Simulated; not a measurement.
Start from `F[SiH2]CC[SiH3]` and change one atom or group to get `[SiH3]CCCl`.

PBE0-D4/def2-TZVP geometries, multiplicity 1. Each molecule was computed in one conformer, which needn't be the lowest.

```
                                        property  `F[SiH2]CC[SiH3]`
size of the dipole moment (B3LYP/def2-TZVPP) / D               1.67
              LUMO energy (PBE0/def2-TZVPP) / eV               0.19
  size of the dipole moment (PBE/def2-TZVPP) / D               1.65
  zero-point energy (PBE0-D4/def2-TZVP) / kJ/mol              263.2
             HOMO energy (B3LYP/def2-TZVPP) / eV              -8.29
         HOMO–LUMO gap (ωB97M-V/def2-TZVPP) / eV              12.51
```

(1) What does the change do to each property? (Estimate.)

## Answers

(1) Computed: 
```
                                        property  `[SiH3]CCCl`  shift
size of the dipole moment (B3LYP/def2-TZVPP) / D          1.49  -0.18
              LUMO energy (PBE0/def2-TZVPP) / eV          0.28   0.09
  size of the dipole moment (PBE/def2-TZVPP) / D          1.39  -0.26
  zero-point energy (PBE0-D4/def2-TZVP) / kJ/mol         214.2  -49.0
             HOMO energy (B3LYP/def2-TZVPP) / eV         -8.06   0.23
         HOMO–LUMO gap (ωB97M-V/def2-TZVPP) / eV         12.52   0.01
```

With PBE0 the HOMO rises by 0.15 eV and the LUMO rises by 0.09 eV, so the gap narrows by about 0.06 eV. PBE moves the HOMO by 0.24 eV and ωB97M-V by 0.11 eV. The zero-point energy changes by -49.0 kJ/mol with -9 modes. Dipoles are sizes alone; their direction can turn.

Positive LUMOs are unbound, so they and the gaps depend on the basis.

B3LYP here is the variant with VWN-RPA as its local correlation; programs differ in this.

Wall times of runs on species here (11 to 14 atoms): PBE0-D4/def2-TZVPP single point (2 runs), 1.6 to 2.9 s each; B97M-V/def2-TZVPP single point (2 runs), 3.7 to 7.5 s each; wB97M-V/def2-TZVPP single point (2 runs), 5 to 9.5 s each; PBE0-D4/def2-TZVP relaxation (2 runs), 16 to 20 s each; PBE0-D4/def2-TZVP vibrational analysis (2 runs), 87 s to 2.2 min each. They ran on 4 threads of AMD EPYC 9R45 or Intel Xeon Platinum 8259CL. The hosts were shared, so the times are rough. The program was a development build.
